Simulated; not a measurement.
All-electron atom: the berkelium ion Bk2+ in [Xe] 4f14 5d10 5f9 6s1 6p6 6d1 (not the ground configuration). Method: scalar-relativistic Kohn-Sham, revPBE, spin-polarised, spherical densities, finite nucleus; open shells are filled with parallel spins first (spin-orbit coupling, left out, can overturn this in heavy ions); Fermi nuclear charge, rms radius 5.82 fm (estimated from 0.836 A^(1/3) + 0.57 fm); computed with a radial shooting solver on a logarithmic mesh with Libxc functionals.

Local quantities along the radius. ELF = 1/(1 + alpha^2) is the electron localisation function; alpha = (tau - tau_W)/tau_unif compares the Pauli kinetic energy density with that of the uniform gas (summed over spins); r v_xc is r times the local exchange-correlation potential of spin up (hartree bohr); -r V(r) is the screened charge that the Kohn-Sham potential of spin up presents (atomic units); s = |grad rho|/(2 (3 pi^2)^(1/3) rho^(4/3)) is the reduced gradient. tau is taken from the large components.

r (bohr)     ELF    alpha   r v_xc  -r V(r)       s
0.0005179  1.000  0.01534  -0.1466    96.71   1.331
0.0006077  1.000  0.01622  -0.1523    96.64   1.217
0.0007075  1.000  0.01721  -0.1591    96.57   1.121
0.0008303  1.000  0.01845  -0.1678    96.47   1.032
0.0009743  1.000  0.01996  -0.1785    96.36  0.9553
0.001134   1.000  0.02169  -0.1906    96.25  0.8921
0.001331   0.999  0.02394  -0.2055    96.10  0.8352
0.00155    0.999  0.02661  -0.2216    95.94  0.7898
0.001818   0.999  0.03015  -0.2408    95.74  0.7505
0.002134   0.999  0.03472  -0.2621    95.52  0.7193
0.002484   0.998  0.04040  -0.2842    95.26  0.6969
0.002915   0.998  0.04837  -0.3091    94.96  0.6806
0.003421   0.996  0.05932  -0.3356    94.60  0.6716
0.003983   0.995  0.07385  -0.3615    94.21  0.6697
0.004674   0.991  0.09580  -0.3891    93.74  0.6747
0.005485   0.984   0.1285  -0.4162    93.20  0.6866
0.006385   0.970   0.1755  -0.4403    92.61  0.7035
0.007493   0.940   0.2522  -0.4631    91.91  0.7251
0.008723   0.882   0.3662  -0.4813    91.15  0.7451
0.01024    0.767   0.5510  -0.4962    90.23  0.7563
0.01201    0.599   0.8178  -0.5069    89.19  0.7411
0.01398    0.444    1.120  -0.5150    88.08  0.6840
0.01641    0.349    1.367  -0.5277    86.75  0.5713
0.01926    0.345    1.377  -0.5596    85.28  0.4328
0.02242    0.424    1.166  -0.6181    83.72  0.3287
0.02631    0.562   0.8821  -0.6992    81.90  0.2829
0.03088    0.686   0.6766  -0.7801    79.87  0.2978
0.03594    0.743   0.5884  -0.8428    77.73  0.3470
0.04218    0.727   0.6134  -0.8849    75.25  0.4138
0.04911    0.626   0.7724  -0.8984    72.66  0.4660
0.05763    0.457    1.090  -0.8921    69.70  0.4629
0.06762    0.353    1.355  -0.8978    66.50  0.3618
0.07873    0.397    1.233  -0.9690    63.28  0.2391
0.09239    0.558   0.8906   -1.101    59.70  0.2013
0.1084     0.685   0.6781   -1.210    55.91  0.2626
0.1262     0.687   0.6743   -1.249    52.13  0.3620
0.1481     0.535   0.9321   -1.215    48.01  0.4446
0.1724     0.345    1.378   -1.153    43.99  0.3940
0.2023     0.350    1.364   -1.209    39.76  0.2121
0.2375     0.557   0.8917   -1.388    35.59  0.1590
0.2764     0.700   0.6552   -1.509    31.69  0.2477
0.3244     0.693   0.6651   -1.511    27.76  0.3953
0.3807     0.522   0.9571   -1.386    24.09  0.5326
0.4432     0.319    1.461   -1.235    20.85  0.5157
0.5201     0.346    1.375   -1.249    17.77  0.3185
0.6103     0.570   0.8691   -1.391    15.00  0.2673
0.7105     0.652   0.7298   -1.457    12.56  0.3568
0.8338     0.576   0.8581   -1.435    10.27  0.4707
0.9707     0.454    1.096   -1.377    8.423  0.5300
1.139      0.402    1.220   -1.333    6.847  0.5242
1.337      0.451    1.104   -1.311    5.610  0.5285
1.556      0.511   0.9779   -1.270    4.697  0.6114
1.826      0.503   0.9930   -1.178    3.971  0.7917
2.143      0.397    1.232   -1.034    3.436   1.073
2.495      0.240    1.781  -0.8620    3.056   1.454
2.928      0.105    2.914  -0.6841    2.768   1.997
3.436      0.041    4.822  -0.5505    2.584   2.724
4          0.018    7.476  -0.4728    2.485   3.700
4.694      0.007    11.95  -0.4408    2.445   5.403
5.464      0.002    20.81  -0.4111    2.412   8.536
6.412      0.000    45.78  -0.3186    2.319   15.58
7.525      0.000    130.9  -0.1974    2.197   32.21

On this mesh the ELF has minima near r = 0.019, 0.068, 0.17, 0.44, 1.1 bohr, which separate the shells, and maxima near 0.036 (0.74), 0.13 (0.69), 0.28 (0.70), 0.71 (0.65), 1.6 (0.51).

The calculation behind this took 0.37 s of wall time on one thread (processor not recorded).
